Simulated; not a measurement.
Caution: the restricted solution is unstable towards spin-unrestricted or complex orbitals, so a lower solution exists and this singlet may not be the ground state.  The multiplicity was assumed; other spin states weren't computed.

Cartesian coordinates (Å):
```xyz
33

Ni     0.0000     0.0000     0.0007
O      1.3762     1.2499     0.0005
C      2.6874     1.0618     0.0007
C      3.5434     2.1931    -0.0011
C      4.9306     2.0427    -0.0004
C      5.5182     0.7598     0.0022
C      4.6934    -0.3628     0.0041
C      3.2784    -0.2451     0.0034
C      2.4806    -1.4423     0.0049
N      1.1710    -1.4716     0.0034
O      0.6218    -2.7168     0.0054
H      3.0813     3.1913    -0.0031
H      5.5688     2.9397    -0.0019
H      6.6117     0.6468     0.0029
H      5.1330    -1.3727     0.0061
H      2.9878    -2.4228     0.0069
H     -0.3647    -2.4861     0.0041
O     -1.3762    -1.2499     0.0012
C     -2.6874    -1.0618    -0.0009
C     -3.5434    -2.1931    -0.0016
C     -4.9306    -2.0427    -0.0032
C     -5.5182    -0.7598    -0.0044
C     -4.6934     0.3628    -0.0038
C     -3.2784     0.2451    -0.0021
C     -2.4806     1.4423    -0.0021
N     -1.1710     1.4716    -0.0017
O     -0.6218     2.7168    -0.0018
H     -3.0813    -3.1913    -0.0005
H     -5.5688    -2.9397    -0.0037
H     -6.6116    -0.6468    -0.0056
H     -5.1329     1.3727    -0.0046
H     -2.9878     2.4228    -0.0031
H      0.3646     2.4861    -0.0010
```
Charge 0, multiplicity 1.

Problem. What fall of the energy when the singlet is solved spin-unrestricted, charge on the central atom (Mulliken) and <S²> of the broken-symmetry singlet does the program with PBE0-D3(BJ)/def2-SVP // PBE-D3(BJ)/def2-SVP give?

Solution. 
fall of the energy when the singlet is solved spin-unrestricted: 0.022 eV
charge on the central atom (Mulliken): 0.66 e
<S²> of the broken-symmetry singlet: 0.214
